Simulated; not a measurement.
Initial-state core-level shifts of neutral curium when its valence configuration changes from [Rn] 5f7 6d1 7s2. All-electron calculation, scalar-relativistic Kohn-Sham, PBE, spin-polarised, spherical densities, finite nucleus; open shells are filled with parallel spins first (spin-orbit coupling, left out, can overturn this in heavy ions); Fermi nuclear charge, rms radius 5.8153 fm. Program: a radial shooting solver on a logarithmic mesh with Libxc functionals. Shifts are changes of the shell-averaged eigenvalues in eV (positive: less bound); the change of the density at the nucleus, which sets a Mossbauer isomer shift, is in e/bohr^3, on a base of 9.651e+06.

5f7 6d2 7s1: 1s +1.037; 2s +1.067; 4p +1.042; 4f +1.040; density at nucleus -193.9
5f7 6d1 7s1.5 7p0.5: 1s -0.729; 2s -0.727; 4p -0.728; 4f -0.728; density at nucleus -80.7
5f8 6d1 7s1: 1s +4.965; 2s +5.200; 4p +5.427; 4f +5.454; density at nucleus -318.2
5f5 6d1 7s2 7p2: 1s -16.359; 2s -17.047; 4p -17.556; 4f -17.638; density at nucleus +537.0
5f7 6d1 7s1 7p1: 1s -1.359; 2s -1.356; 4p -1.360; 4f -1.360; density at nucleus -171.7
5f8 7s2: 1s +4.375; 2s +4.587; 4p +4.835; 4f +4.864; density at nucleus -151.0
5f7 6d3: 1s +1.646; 2s +1.715; 4p +1.677; 4f +1.674; density at nucleus -405.7
5f7 7s2 7p1: 1s -2.671; 2s -2.708; 4p -2.675; 4f -2.673; density at nucleus +67.0
5f7 6d1.5 7s1.5: 1s +0.520; 2s +0.536; 4p +0.523; 4f +0.522; density at nucleus -102.0

Timing: 10 timed runs behind this needed 0.33 to 0.41 s of wall time each (median 0.34 s), on one thread (processor not recorded).
